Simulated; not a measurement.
`C[NH][ZnH]` + `[SH][GaH2]` → `[ZnH][S][GaH2]` + CH₃NH₂ at 700 K and 1 bar (ligand exchange at a Zn–N bond).

Calculated with an electronic-structure code (gas phase, PBE0-D4/def2-TZVP geometries, no zero-point term in ΔE). CCSD(T)/CBS adds triple-zeta CCSD(T) − MP2 to the extrapolated MP2 energy (def2 sets, frozen cores). For Ga outer-core shells are correlated without core-valence functions, which leaves a few kJ/mol of doubt a bond. Scalar relativity is left out up to krypton.

| species | CCSD(T)/CBS energy (Eh) | H − E (kJ/mol) | S (J/(mol·K)) |
| --- | --- | --- | --- |
| `C[NH][ZnH]` | -1874.12279 | 211.9 | 386.4 |
| `[SH][GaH2]` | -2323.53734 | 103.2 | 340.5 |
| `[ZnH][S][GaH2]` | -4101.94463 | 116.0 | 421.3 |
| CH₃NH₂ | -95.75281 | 207.6 | 296.6 |

H − E and S are ideal-gas, rigid-rotor, harmonic terms from PBE0-D4/def2-TZVP. 1 Eh = 2625.50 kJ/mol, R = 8.31446 J/(mol·K).

**Question.** By hand: ΔE, ΔH, ΔS and ΔG.

**Answer.** ΔE = (-4101.94463) + (-95.75281) − (-1874.12279) − (-2323.53734) = -0.03731 Eh = -98.0 kJ/mol. Δ(H − E) = 116.0 + 207.6 − 211.9 − 103.2 = 8.5, so ΔH = -89.5 kJ/mol. ΔS = 421.3 + 296.6 − 386.4 − 340.5 = -9.0 J/(mol·K). ΔG = -89.5 − 700 × (-9.0)/1000 = -83.2 kJ/mol.

**Question.** By hand: the equilibrium constant, and the temperature at which ΔG would vanish if ΔH and ΔS stayed fixed.

**Answer.** log₁₀ K = −ΔG/(RT ln 10) = 6.2. ΔG = 0 at ΔH/ΔS = 9944 K, far beyond where these terms or the molecules hold.

The number of gas molecules stays the same, so ΔS is small and ΔH decides. A doubt of 5 kJ/mol in ΔE shifts log₁₀ K by 0.4 here. These are equilibria of isolated gas molecules and say nothing of rates. Largest T1 diagnostic: 0.015 (customary marks: 0.02 for closed shells, 0.045 for open ones).

Wall-clock times of runs on species here (5 to 8 atoms): PBE0-D4/def2-TZVP relaxation (4 runs), 4.4 to 19 s each; PBE0-D4/def2-TZVP vibrational analysis (4 runs), 25 to 59 s each. They ran on 2 to 4 threads of Intel Xeon 6975P-C or Intel Xeon Platinum 8581C (where recorded). Some hosts were shared with other jobs. The program was a development build.
